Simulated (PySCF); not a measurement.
Single point on AlAt⁺

State: ²Σ⁺ (doublet), unpaired electrons σ ↑.

An equivalent input (the run itself took its basis sets from the Basis Set Exchange, started from a PBE0 density and held the occupation σ 9α 8β, πx 4α 4β, πy 4α 4β, δx 1α 1β, δy 1α 1β):

```python
from pyscf import gto, dft
mol = gto.M(atom='Al 0 0 0; At 0 0 2.518', basis={'Al': 'def2-SVPD', 'At': 'def2-SVPD'}, ecp={'At': 'def2-SVPD'},
            charge=1, spin=1, verbose=4, symmetry='C2v')
mf = dft.UKS(mol, xc='PBE')
mf.grids.atom_grid = (80, 434)
mf.grids.prune = dft.gen_grid.treutler_prune
mf.irrep_nelec = {'A1': (10, 9), 'A2': (1, 1), 'B1': (4, 4), 'B2': (4, 4)}
mf.conv_tol = 1e-9
mf.max_cycle = 60
mf.diis_space = 10
mf.kernel()
```

The log (some set-up lines and the per-cycle HOMO/LUMO lines removed):

```
******** <class 'pyscf.dft.uks_symm.SymAdaptedUKS'> ********
method = SymAdaptedUKS
damping factor = 0
level_shift factor = 0
DIIS = <class 'pyscf.scf.diis.CDIIS'>
diis_start_cycle = 1
diis_space = 10
diis_damp = 0
SCF conv_tol = 1e-09
SCF conv_tol_grad = None
SCF max_cycles = 60
number electrons alpha = 19  beta = 18
Set gradient conv threshold to 3.16228e-05
init E= -504.448707029211
cycle= 1 E= -504.448918986022  delta_E= -0.000212  |g|= 0.0309  |ddm|= 0.195
cycle= 2 E= -504.443356716988  delta_E= 0.00556  |g|= 0.0797  |ddm|= 0.232
cycle= 3 E= -504.449988481389  delta_E= -0.00663  |g|= 0.00284  |ddm|= 0.159
cycle= 4 E= -504.449998894327  delta_E= -1.04e-05  |g|= 0.00084  |ddm|= 0.00918
cycle= 5 E= -504.449999476399  delta_E= -5.82e-07  |g|= 0.00025  |ddm|= 0.0018
cycle= 6 E= -504.449999552053  delta_E= -7.57e-08  |g|= 2.74e-05  |ddm|= 0.000673
cycle= 7 E= -504.44999955382  delta_E= -1.77e-09  |g|= 6.19e-06  |ddm|= 0.000134
cycle= 8 E= -504.449999553894  delta_E= -7.46e-11  |g|= 1.6e-06  |ddm|= 3.19e-05
Extra cycle  E= -504.449999553878  delta_E= 1.64e-11  |g|= 4.22e-06  |ddm|= 1.33e-05
converged SCF energy = -504.449999553878  <S^2> = 0.75346969  2S+1 = 2.0034667
```

Repeating this along the bond gives Re = 2.525 Å and ωe = 325 cm⁻¹.

A point of this curve took 0.68 CPU seconds beside 0.26 for the integrals, on Intel Xeon 6975P-C (shared host).

Spin–orbit coupling is left out, which matters for elements this heavy, above all for dissociation energies. The state is the lowest determinant that a PBE0 search found; another state may lie lower at other levels.
